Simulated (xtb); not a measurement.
xtb input (GFN1-xTB):

```bash
xtb mol.xyz --gfn 1 --sp --chrg 0 --uhf 0
```
mol.xyz:
```
13

O     -3.31018906     1.31286064    -0.13628535
C     -2.53825011     0.15458153     0.16368699
C     -1.07530659     0.49781424    -0.06292508
C     -0.16511998    -0.67778108     0.25196179
Se     1.74891879    -0.32378263    -0.08881473
H     -4.24126790     1.11169628     0.00078095
H     -2.69285740    -0.15691365     1.20504849
H     -2.82820549    -0.68478334    -0.48195712
H     -0.81663863     1.35321872     0.56548044
H     -0.93829624     0.81245859    -1.09891743
H     -0.38532228    -1.53437996    -0.38659491
H     -0.26233630    -1.00231644     1.28669067
H      1.85525800     0.75905626     0.90311017
```

End of the output:

```
         :::::::::::::::::::::::::::::::::::::::::::::::::::::
         ::                     SUMMARY                     ::
         :::::::::::::::::::::::::::::::::::::::::::::::::::::
         :: total energy             -18.696804255266 Eh    ::
         :: gradient norm              0.021921291109 Eh/a0 ::
         :: HOMO-LUMO gap              4.868046324655 eV    ::
         ::.................................................::
         :: SCC energy               -18.850753563140 Eh    ::
         :: -> electrostatic           0.045518542531 Eh    ::
         :: repulsion energy           0.158346286965 Eh    ::
         :: dispersion energy         -0.004396979091 Eh    ::
         :: halogen bond corr.         0.000000000000 Eh    ::
         :: add. restraining           0.000000000000 Eh    ::
         :: total charge              -0.000000000000 e     ::
         :::::::::::::::::::::::::::::::::::::::::::::::::::::

           -------------------------------------------------
          |                Property Printout                |
           -------------------------------------------------

    * Orbital Energies and Occupations

         #    Occupation            Energy/Eh            Energy/eV
      -------------------------------------------------------------
         1        2.0000           -0.8708695             -23.6976
       ...           ...                  ...                  ...
         4        2.0000           -0.6355050             -17.2930
         5        2.0000           -0.6129537             -16.6793
         6        2.0000           -0.5928144             -16.1313
         7        2.0000           -0.5792609             -15.7625
         8        2.0000           -0.5491414             -14.9429
         9        2.0000           -0.5389606             -14.6659
        10        2.0000           -0.5035883             -13.7033
        11        2.0000           -0.4949571             -13.4685
        12        2.0000           -0.4890210             -13.3069
        13        2.0000           -0.4756381             -12.9428
        14        2.0000           -0.4519146             -12.2972
        15        2.0000           -0.4501711             -12.2498
        16        2.0000           -0.3797963             -10.3348 (HOMO)
        17                         -0.2008989              -5.4667 (LUMO)
Note: The following floating-point exceptions are signalling: IEEE_DENORMAL
normal termination of xtb
        18                         -0.1446843              -3.9371
        19                         -0.1215905              -3.3086
        20                         -0.1068026              -2.9062
        21                         -0.0940641              -2.5596
        22                         -0.0888935              -2.4189
        23                         -0.0792236              -2.1558
        24                         -0.0704678              -1.9175
        25                         -0.0534519              -1.4545
        26                         -0.0435851              -1.1860
        27                         -0.0336804              -0.9165
       ...                                ...                  ...
        41                          0.6198705              16.8675
      -------------------------------------------------------------
                  HL-Gap            0.1788974 Eh            4.8680 eV
             Fermi-level           -0.2903476 Eh           -7.9008 eV

  Mulliken/CM5 charges         n(s)   n(p)   n(d)
     1O    -0.57016 -0.78658   1.692  4.878  0.000
     2C     0.20156  0.11525   0.989  2.810  0.000
     3C    -0.05362 -0.16105   1.032  3.022  0.000
     4C    -0.05732 -0.16669   1.058  3.000  0.000
     5Se   -0.01150 -0.06504   1.945  4.109 -0.043
     6H     0.33657  0.50849   0.663  0.000  0.000
     7H     0.00580  0.06724   0.994  0.000  0.000
     8H     0.00594  0.06735   0.994  0.000  0.000
     9H     0.03363  0.09188   0.966  0.000  0.000
    10H     0.03374  0.09206   0.966  0.000  0.000
    11H     0.02092  0.07679   0.979  0.000  0.000
    12H     0.01606  0.07159   0.984  0.000  0.000
    13H     0.03839  0.08871   0.962  0.000  0.000

Wiberg/Mayer (AO) data.
largest (>0.10) Wiberg bond orders for each atom

 ---------------------------------------------------------------------------
     #   Z sym  total        # sym  WBO       # sym  WBO       # sym  WBO
 ---------------------------------------------------------------------------
     1   8 O    1.898 --     2 C    0.954     6 H    0.884
     2   6 C    3.923 --     3 C    0.998     8 H    0.976     7 H    0.975
                             1 O    0.954
     3   6 C    3.996 --     4 C    1.024     2 C    0.998    10 H    0.979
                             9 H    0.978
     4   6 C    3.990 --     3 C    1.024    12 H    0.995    11 H    0.992
                             5 Se   0.962
     5  34 Se   1.982 --    13 H    0.992     4 C    0.962
     6   1 H    0.897 --     1 O    0.884
     7   1 H    1.014 --     2 C    0.975
     8   1 H    1.014 --     2 C    0.976
     9   1 H    1.011 --     3 C    0.978
    10   1 H    1.013 --     3 C    0.979
    11   1 H    1.009 --     4 C    0.992
    12   1 H    1.013 --     4 C    0.995
    13   1 H    1.005 --     5 Se   0.992
 ---------------------------------------------------------------------------

Topologies differ in total number of bonds
Writing topology from bond orders to xtbtopo.mol

 dipole moment from electron density (au)
     X       Y       Z
  -0.5125  -0.7794   0.3656  total (Debye):    2.547

           -------------------------------------------------
          | TOTAL ENERGY              -18.696804255266 Eh   |
          | GRADIENT NORM               0.021921291109 Eh/α |
          | HOMO-LUMO GAP               4.868046324655 eV   |
           -------------------------------------------------

------------------------------------------------------------------------
------------------------------------------------------------------------
 total:
 SCF:
```
